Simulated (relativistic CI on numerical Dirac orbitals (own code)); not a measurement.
**Slater and spin-orbit integrals, Rf81+**

Calculated at this level of theory: Dirac-Coulomb-Breit CI, KLI orbitals optimised for each configuration, model QED, unscaled Slater integrals (own radial code, finite nucleus).

Slater integrals F^k, G^k are unscaled and averaged over j, outside the closed core [Ne]; ζ comes from projecting the Hamiltonian with its Breit term on Σ l·s of the shell.

- 3s2 3p6 3d5: F^2(3d,3d) = 914300, F^4(3d,3d) = 590550, ζ(3d) = 1.1433e+06 cm⁻¹; <r>(3d) = 0.1116, <r^2>(3d) = 0.01442 (bohr units).
- 3s2 3p5 3d6: ζ(3p) = 9.9833e+06, F^2(3d,3d) = 913650, F^4(3d,3d) = 590110, F^2(3p,3d) = 798290, G^1(3p,3d) = 850690, G^3(3p,3d) = 564990, ζ(3d) = 1.138e+06 cm⁻¹; <r>(3p) = 0.1213, <r^2>(3p) = 0.01725, <r>(3d) = 0.1117, <r^2>(3d) = 0.01444 (bohr units).
- 3s2 3p4 3d7: F^2(3p,3p) = 780830, ζ(3p) = 9.9833e+06, F^2(3d,3d) = 912970, F^4(3d,3d) = 589650, F^2(3p,3d) = 798000, G^1(3p,3d) = 850770, G^3(3p,3d) = 564930, ζ(3d) = 1.1328e+06 cm⁻¹; <r>(3p) = 0.1213, <r^2>(3p) = 0.01727, <r>(3d) = 0.1117, <r^2>(3d) = 0.01446 (bohr units).

Q: Give the Racah parameters of the d shell in 3s2 3p6 3d5.

A: B = F²/49 − 5F⁴/441 = 11964 cm⁻¹ and C = 35F⁴/441 = 46869 cm⁻¹.

Averages of the first 10 configurations, taken without configuration mixing, which lowers the lowest level and can move excited configurations by several eV; other configurations of the list can lie among them:

| Configuration | Parity | States | Average energy above the lowest level (eV) |
| --- | --- | --- | --- |
| 3s2 3p6 3d5 | even | 252 | 718.0 |
| 3s2 3p5 3d6 | odd | 1260 | 2070.3 |
| 3s2 3p4 3d7 | even | 1800 | 3435.6 |
| 3s 3p6 3d6 | even | 420 | 3715.0 |
| 3p6 3d7 | even | 120 | 6729.7 |
| 3s 3p5 3d7 | odd | 1440 | 5064.6 |
| 3s2 3p6 3d4 4s | even | 420 | 4715.8 |
| 3s2 3p6 3d4 4p | odd | 1260 | 5348.1 |
| 3s2 3p4 3d6 4s | even | 6300 | 7406.1 |
| 3s2 3p5 3d5 4s | odd | 3024 | 6054.4 |

Cost: the calculation behind this took 1.1 s on one thread (processor not recorded).
